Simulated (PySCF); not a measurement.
PySCF job for C₂H₉FSi₃, SMILES C[Si]1(F)[SiH2]C[SiH2]1, HF/def2-TZVP. The structure is a stationary point at ωB97X-D3(BJ)/def2-SVP. This is a generated structure with no PubChem entry under its InChIKey; it may be hypothetical.

```python
import numpy as np
from pyscf import gto, scf, dft, lo
from pyscf.data import radii
from pyscf.prop.polarizability import rks as pol

mol = gto.M(
    atom='''
    C     2.40407379    1.03111609    0.00000000
    Si    0.90130378   -0.07583597    0.00000000
    F     1.40665427   -1.64251907   -0.00000001
    Si   -0.92278812    0.22691257    1.44477209
    C    -2.06741240   -0.25914270   -0.00000000
    Si   -0.92278812    0.22691258   -1.44477209
    H     3.02429964    0.85440093    0.89294287
    H     3.02429963    0.85440094   -0.89294287
    H     2.08731531    2.08663868    0.00000000
    H    -1.09995547   -0.55641328    2.70298392
    H    -1.07851054    1.68233493    1.75687410
    H    -3.07973973    0.17198734    0.00000000
    H    -2.15928513   -1.36028855    0.00000000
    H    -1.07851055    1.68233495   -1.75687409
    H    -1.09995548   -0.55641326   -2.70298392
    ''',
    basis='def2-TZVP',
    charge=0,
    spin=0,
    symmetry=True,
    max_memory=1600,
    verbose=4,
)
mf = scf.RHF(mol).density_fit(auxbasis='def2-universal-jkfit')
mf.conv_tol = 1e-10
mf.max_cycle = 100
mf.kernel()
mf.analyze()

# [left out here: the lines that compute and print the populations, bond orders and multipoles]
```

It prints:

```
[...]
MO #250 (A" #99), energy= 9.1925078020106 occ= 0
MO #251 (A' #152), energy= 9.24182028173261 occ= 0
MO #252 (A' #153), energy= 9.36619347295802 occ= 0
MO #253 (A' #154), energy= 11.5435708177499 occ= 0
MO #254 (A" #100), energy= 11.5986413098778 occ= 0
MO #255 (A' #155), energy= 11.775698073016 occ= 0
MO #256 (A' #156), energy= 23.2558827924424 occ= 0
MO #257 (A' #157), energy= 23.2976176984289 occ= 0
MO #258 (A' #158), energy= 58.822748821519 occ= 0
 ** Mulliken pop on meta-lowdin orthogonal AOs  **
 ** Mulliken pop  **
pop of  0 C 1s            1.99999
pop of  0 C 2s            1.07653
pop of  0 C 3s            0.00152
pop of  0 C 4s            0.00362
pop of  0 C 5s            0.00018
pop of  0 C 2px           1.19093
pop of  0 C 2py           1.15324
pop of  0 C 2pz           1.12040
pop of  0 C 3px           0.00208
pop of  0 C 3py           0.00145
pop of  0 C 3pz           0.00160
pop of  0 C 4px           0.00101
pop of  0 C 4py           0.00102
pop of  0 C 4pz           0.00058
pop of  0 C 3dxy          0.00287
pop of  0 C 3dyz          0.00094
pop of  0 C 3dz^2         0.00232
pop of  0 C 3dxz          0.00128
pop of  0 C 3dx2-y2       0.00104
pop of  0 C 4dxy          0.00011
pop of  0 C 4dyz          0.00025
pop of  0 C 4dz^2         0.00008
pop of  0 C 4dxz          0.00069
pop of  0 C 4dx2-y2       0.00080
pop of  0 C 4f-3          0.00063
pop of  0 C 4f-2          0.00006
pop of  0 C 4f-1          0.00018
pop of  0 C 4f+0          0.00002
pop of  0 C 4f+1          0.00141
pop of  0 C 4f+2          0.00004
pop of  0 C 4f+3          0.00035
pop of  1 Si 1s           2.00000
pop of  1 Si 2s           1.99989
pop of  1 Si 3s           1.01110
pop of  1 Si 4s           0.00352
pop of  1 Si 5s           0.00030
pop of  1 Si 2px          1.99999
pop of  1 Si 2py          1.99999
pop of  1 Si 2pz          1.99999
pop of  1 Si 3px          0.76843
pop of  1 Si 3py          0.39304
pop of  1 Si 3pz          0.88427
pop of  1 Si 4px          0.00714
pop of  1 Si 4py          0.00802
pop of  1 Si 4pz          0.00617
pop of  1 Si 5px          0.00085
pop of  1 Si 5py          0.00167
pop of  1 Si 5pz          0.00039
pop of  1 Si 6px          0.00001
pop of  1 Si 6py          0.00002
pop of  1 Si 6pz          0.00003
pop of  1 Si 3dxy         0.01080
pop of  1 Si 3dyz         0.00775
pop of  1 Si 3dz^2        0.00755
pop of  1 Si 3dxz         0.02203
pop of  1 Si 3dx2-y2      0.01062
pop of  1 Si 4dxy         0.00410
pop of  1 Si 4dyz         0.00103
pop of  1 Si 4dz^2        0.00138
pop of  1 Si 4dxz         0.00237
pop of  1 Si 4dx2-y2      0.00334
pop of  1 Si 4f-3         0.00114
pop of  1 Si 4f-2         0.00046
pop of  1 Si 4f-1         0.00023
pop of  1 Si 4f+0         0.00067
pop of  1 Si 4f+1         0.00134
pop of  1 Si 4f+2         0.00049
pop of  1 Si 4f+3         0.00168
pop of  2 F 1s            1.99999
pop of  2 F 2s            1.84876
pop of  2 F 3s            0.00106
pop of  2 F 4s            0.00059
pop of  2 F 5s            0.00004
pop of  2 F 2px           1.93542
pop of  2 F 2py           1.81355
pop of  2 F 2pz           1.95381
pop of  2 F 3px           0.00432
pop of  2 F 3py           0.00080
pop of  2 F 3pz           0.00426
pop of  2 F 4px           0.00115
pop of  2 F 4py           0.00246
pop of  2 F 4pz           0.00101
pop of  2 F 3dxy          0.00220
pop of  2 F 3dyz          0.00156
pop of  2 F 3dz^2         0.00111
pop of  2 F 3dxz          0.00016
pop of  2 F 3dx2-y2       0.00279
pop of  2 F 4dxy          0.00036
pop of  2 F 4dyz          0.00025
pop of  2 F 4dz^2         0.00018
pop of  2 F 4dxz          0.00002
pop of  2 F 4dx2-y2       0.00045
pop of  2 F 4f-3          0.00006
pop of  2 F 4f-2          0.00001
pop of  2 F 4f-1          0.00005
pop of  2 F 4f+0          0.00002
pop of  2 F 4f+1          0.00001
pop of  2 F 4f+2          0.00002
pop of  2 F 4f+3          0.00008
pop of  3 Si 1s           2.00000
pop of  3 Si 2s           1.99992
pop of  3 Si 3s           1.05638
pop of  3 Si 4s           0.00251
pop of  3 Si 5s           0.00020
pop of  3 Si 2px          1.99999
pop of  3 Si 2py          1.99999
pop of  3 Si 2pz          1.99999
pop of  3 Si 3px          0.82495
pop of  3 Si 3py          0.79619
pop of  3 Si 3pz          0.77654
pop of  3 Si 4px          0.00540
pop of  3 Si 4py          0.00664
pop of  3 Si 4pz          0.00716
pop of  3 Si 5px          0.00051
pop of  3 Si 5py          0.00029
pop of  3 Si 5pz          0.00032
pop of  3 Si 6px          0.00002
pop of  3 Si 6py          0.00000
pop of  3 Si 6pz          0.00001
pop of  3 Si 3dxy         0.00160
pop of  3 Si 3dyz         0.00733
pop of  3 Si 3dz^2        0.00783
pop of  3 Si 3dxz         0.01272
pop of  3 Si 3dx2-y2      0.01566
pop of  3 Si 4dxy         0.00057
pop of  3 Si 4dyz         0.00240
pop of  3 Si 4dz^2        0.00195
pop of  3 Si 4dxz         0.00163
pop of  3 Si 4dx2-y2      0.00171
pop of  3 Si 4f-3         0.00041
pop of  3 Si 4f-2         0.00015
pop of  3 Si 4f-1         0.00053
pop of  3 Si 4f+0         0.00046
pop of  3 Si 4f+1         0.00021
pop of  3 Si 4f+2         0.00126
pop of  3 Si 4f+3         0.00027
pop of  4 C 1s            1.99999
pop of  4 C 2s            1.10816
pop of  4 C 3s            0.00089
pop of  4 C 4s            0.00459
pop of  4 C 5s            0.00031
pop of  4 C 2px           1.16894
pop of  4 C 2py           1.12792
pop of  4 C 2pz           1.25427
pop of  4 C 3px           0.00251
pop of  4 C 3py           0.00151
pop of  4 C 3pz           0.00243
pop of  4 C 4px           0.00138
pop of  4 C 4py           0.00083
pop of  4 C 4pz           0.00220
pop of  4 C 3dxy          0.00171
pop of  4 C 3dyz          0.00037
pop of  4 C 3dz^2         0.00067
pop of  4 C 3dxz          0.00224
pop of  4 C 3dx2-y2       0.00190
pop of  4 C 4dxy          0.00053
pop of  4 C 4dyz          0.00018
pop of  4 C 4dz^2         0.00050
pop of  4 C 4dxz          0.00024
pop of  4 C 4dx2-y2       0.00056
pop of  4 C 4f-3          0.00094
pop of  4 C 4f-2          0.00009
pop of  4 C 4f-1          0.00024
pop of  4 C 4f+0          0.00007
pop of  4 C 4f+1          0.00081
pop of  4 C 4f+2          0.00005
pop of  4 C 4f+3          0.00006
pop of  5 Si 1s           2.00000
pop of  5 Si 2s           1.99992
pop of  5 Si 3s           1.05638
pop of  5 Si 4s           0.00251
pop of  5 Si 5s           0.00020
pop of  5 Si 2px          1.99999
pop of  5 Si 2py          1.99999
pop of  5 Si 2pz          1.99999
pop of  5 Si 3px          0.82495
pop of  5 Si 3py          0.79619
pop of  5 Si 3pz          0.77654
pop of  5 Si 4px          0.00540
pop of  5 Si 4py          0.00664
pop of  5 Si 4pz          0.00716
pop of  5 Si 5px          0.00051
pop of  5 Si 5py          0.00029
pop of  5 Si 5pz          0.00032
pop of  5 Si 6px          0.00002
pop of  5 Si 6py          0.00000
pop of  5 Si 6pz          0.00001
pop of  5 Si 3dxy         0.00160
pop of  5 Si 3dyz         0.00733
pop of  5 Si 3dz^2        0.00783
pop of  5 Si 3dxz         0.01272
pop of  5 Si 3dx2-y2      0.01566
pop of  5 Si 4dxy         0.00057
pop of  5 Si 4dyz         0.00240
pop of  5 Si 4dz^2        0.00195
pop of  5 Si 4dxz         0.00163
pop of  5 Si 4dx2-y2      0.00171
pop of  5 Si 4f-3         0.00041
pop of  5 Si 4f-2         0.00015
pop of  5 Si 4f-1         0.00053
pop of  5 Si 4f+0         0.00046
pop of  5 Si 4f+1         0.00021
pop of  5 Si 4f+2         0.00126
pop of  5 Si 4f+3         0.00027
pop of  6 H 1s            0.87785
pop of  6 H 2s            0.00460
pop of  6 H 3s            0.00178
pop of  6 H 2px           0.00047
pop of  6 H 2py           0.00003
pop of  6 H 2pz           0.00068
pop of  7 H 1s            0.87785
pop of  7 H 2s            0.00460
pop of  7 H 3s            0.00178
pop of  7 H 2px           0.00047
pop of  7 H 2py           0.00003
pop of  7 H 2pz           0.00068
pop of  8 H 1s            0.87784
pop of  8 H 2s            0.00378
pop of  8 H 3s            0.00168
pop of  8 H 2px           0.00009
pop of  8 H 2py           0.00118
pop of  8 H 2pz           0.00000
pop of  9 H 1s            1.11262
pop of  9 H 2s            0.00293
pop of  9 H 3s            0.00070
pop of  9 H 2px           0.00018
pop of  9 H 2py           0.00133
pop of  9 H 2pz           0.00322
pop of  10 H 1s           1.12693
pop of  10 H 2s           0.00241
pop of  10 H 3s           0.00099
pop of  10 H 2px          0.00011
pop of  10 H 2py          0.00437
pop of  10 H 2pz          0.00033
pop of  11 H 1s           0.87939
pop of  11 H 2s           0.00372
pop of  11 H 3s           0.00174
pop of  11 H 2px          0.00084
pop of  11 H 2py          0.00014
pop of  11 H 2pz          0.00010
pop of  12 H 1s           0.87956
pop of  12 H 2s           0.00375
pop of  12 H 3s           0.00167
pop of  12 H 2px          0.00012
pop of  12 H 2py          0.00104
pop of  12 H 2pz          0.00018
pop of  13 H 1s           1.12693
pop of  13 H 2s           0.00241
pop of  13 H 3s           0.00099
pop of  13 H 2px          0.00011
pop of  13 H 2py          0.00437
pop of  13 H 2pz          0.00033
pop of  14 H 1s           1.11262
pop of  14 H 2s           0.00293
pop of  14 H 3s           0.00070
pop of  14 H 2px          0.00018
pop of  14 H 2py          0.00133
pop of  14 H 2pz          0.00322
 [note: PySCF takes these on meta-Lowdin orbitals]
 ** Mulliken atomic charges  **
charge of    0C =     -0.56722
charge of    1Si =      0.83819
charge of    2F =     -0.57657
charge of    3Si =      0.46627
charge of    4C =     -0.68708
charge of    5Si =      0.46627
charge of    6H =      0.11460
charge of    7H =      0.11460
charge of    8H =      0.11542
charge of    9H =     -0.12097
charge of   10H =     -0.13514
charge of   11H =      0.11407
charge of   12H =      0.11368
charge of   13H =     -0.13514
charge of   14H =     -0.12097
Dipole moment(X, Y, Z, Debye): -0.07671,  1.32864,  0.00000
Mulliken charges [-0.4974  0.5955 -0.4374  0.2134 -0.5704  0.2134  0.1315  0.1315  0.1286
 -0.0453 -0.0464  0.1335  0.1413 -0.0464 -0.0453] spin [0. 0. 0. 0. 0. 0. 0. 0. 0. 0. 0. 0. 0. 0. 0.]
lowdin charges [-0.4396  0.1342 -0.0961  0.2245 -0.5026  0.2245  0.1244  0.1244  0.1266
 -0.0506 -0.0442  0.1248  0.1444 -0.0442 -0.0506] spin [0. 0. 0. 0. 0. 0. 0. 0. 0. 0. 0. 0. 0. 0. 0.]
meta_lowdin charges [-0.5672  0.8382 -0.5766  0.4663 -0.6871  0.4663  0.1146  0.1146  0.1154
 -0.121  -0.1351  0.1141  0.1137 -0.1351 -0.121 ] spin [0. 0. 0. 0. 0. 0. 0. 0. 0. 0. 0. 0. 0. 0. 0.]
IAO charges [-0.7028  0.9225 -0.603   0.5781 -0.8416  0.5781  0.1425  0.1425  0.1428
 -0.1523 -0.1682  0.1416  0.1402 -0.1682 -0.1523] spin [0. 0. 0. 0. 0. 0. 0. 0. 0. 0. 0. 0. 0. 0. 0.]
bond order C1-Si2: Mayer 0.970, Wiberg (Lowdin) 1.211
bond order Si2-F3: Mayer 0.900, Wiberg (Lowdin) 1.540
bond order Si2-Si4: Mayer 0.964, Wiberg (Lowdin) 0.994
bond order Si2-C5: Mayer -0.002, Wiberg (Lowdin) 0.185
bond order Si4-C5: Mayer 0.934, Wiberg (Lowdin) 1.139
bond order Si2-Si6: Mayer 0.964, Wiberg (Lowdin) 0.994
bond order Si4-Si6: Mayer 0.049, Wiberg (Lowdin) 0.334
bond order C5-Si6: Mayer 0.934, Wiberg (Lowdin) 1.139
bond order C1-H7: Mayer 0.957, Wiberg (Lowdin) 0.906
bond order C1-H8: Mayer 0.957, Wiberg (Lowdin) 0.906
bond order C1-H9: Mayer 0.951, Wiberg (Lowdin) 0.902
bond order Si4-H10: Mayer 0.969, Wiberg (Lowdin) 0.944
bond order Si4-H11: Mayer 0.961, Wiberg (Lowdin) 0.927
bond order C5-H12: Mayer 0.945, Wiberg (Lowdin) 0.882
bond order C5-H13: Mayer 0.937, Wiberg (Lowdin) 0.849
bond order Si6-H14: Mayer 0.961, Wiberg (Lowdin) 0.927
bond order Si6-H15: Mayer 0.969, Wiberg (Lowdin) 0.944
dipole / D [-0.0767  1.3286  0.    ] traceless quadrupole (Buckingham) / D A [[ 4.2303  5.8732  0.    ]
 [ 5.8732 -3.8099 -0.    ]
 [ 0.     -0.     -0.4203]]
ESP charges [-0.7862  0.6773 -0.3606  0.1389 -0.3647  0.1389  0.2115  0.2115  0.1712
 -0.0694 -0.0767  0.1289  0.1256 -0.0767 -0.0694]
Isotropic polarizability 97.2487915078
Polarizability anisotropy 22.786472628
 [note: both in bohr³. PySCF takes this anisotropy from the diagonal elements only; the tensor here also has xy = 4.316, so the rotation-invariant anisotropy is somewhat larger]
```

The calculation finished and met its thresholds.
